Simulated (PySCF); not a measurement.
Unrelated species, one level of theory. Computed, not measured: TDDFT CAM-B3LYP/def2-SVPD, vertical, gas phase, core orbitals frozen in the response in PySCF 2.14.0, density-fitted response routines. Geometries: PBE0-D3(BJ)/def2-SVP; one conformer of each isolated species. Triplets are in the Tamm–Dancoff approximation. 'Strongest' means the level of largest summed f among the lowest 10 singlets; it needn't be the same kind of state in each. Atoms past krypton carry core potentials; spin–orbit coupling is left out.

Problem. Rank by computed lowest singlet excitation energy, lowest first.
A. `C[Se](C)(=O)=O`
B. `CCN(C=O)CC`
C. `[O+]#[C-]->[W](<-[C-]#[O+])(<-[C-]#[O+])(<-[C-]#[S+])(<-[C-]#[S+])<-[C-]#[S+]`
D. `P[SiH2]P`
E. `CN1CCOCC1`

Solution. C (2.38 eV), B (5.71 eV), E (6.24 eV), D (6.41 eV), A (6.83 eV).

```
                                                                       SMILES  S1 (eV)  first f ≥ 0.01 (nm)  f (strongest)  strongest (eV)  LUMO (eV)  HOMO (eV)      S1 mainly
[O+]#[C-]->[W](<-[C-]#[O+])(<-[C-]#[O+])(<-[C-]#[S+])(<-[C-]#[S+])<-[C-]#[S+]     2.38                  364           0.03            3.41      -1.93      -7.45      H→L (84%)
                                                                   CCN(C=O)CC     5.71                  181           0.18            6.85       1.11      -8.46  H-1→L+1 (70%)
                                                                    CN1CCOCC1     6.24                  199           0.10            7.30       1.42      -7.72      H→L (89%)
                                                                     P[SiH2]P     6.41                  189           0.30            6.91       0.63      -8.87  H-1→L+2 (72%)
                                                               C[Se](C)(=O)=O     6.83                  182           0.12            7.93       0.36      -9.70      H→L (54%)
```

H and L stand for HOMO and LUMO.

- `[O+]#[C-]->[W](<-[C-]#[O+])(<-[C-]#[O+])(<-[C-]#[S+])(<-[C-]#[S+])<-[C-]#[S+]`: for S1 the Löwdin share of tungsten is 35% in HOMO and at most 19% in LUMO.
- `CCN(C=O)CC`: Löwdin shares by element: HOMO nitrogen 42%, oxygen 24%, carbon 13% or more (atoms not listed hold the other 21%); LUMO carbon 39% or more, hydrogen 7% or more (atoms not listed hold the other 54%).
- `CN1CCOCC1`: Löwdin shares by element: HOMO nitrogen 55%, carbon 23% or more (atoms not listed hold the other 22%); LUMO carbon 34% or more, hydrogen 8% or more (atoms not listed hold the other 59%).
- `P[SiH2]P`: Löwdin shares by element: HOMO phosphorus 63%, silicon 15%, hydrogen 9% or more; LUMO phosphorus 35%, silicon 30%, hydrogen 8% or more (atoms not listed hold the other 27%).
- `C[Se](C)(=O)=O`: Löwdin shares by element: HOMO oxygen 62%, selenium 12%, carbon 11% or more (atoms not listed hold the other 15%); LUMO selenium 36%, carbon 19%, hydrogen 7% or more (atoms not listed hold the other 37%).

Time and hardware: 5 timed runs behind this (TDDFT CAM-B3LYP/def2-SVPD; inputs of 9 to 18 atoms) took 28 s to 13 min of wall time each (median 2.4 min), on one thread of Arm Neoverse V1 or Arm Neoverse V2 (where recorded). Some hosts were shared with other jobs, which can slow a run.
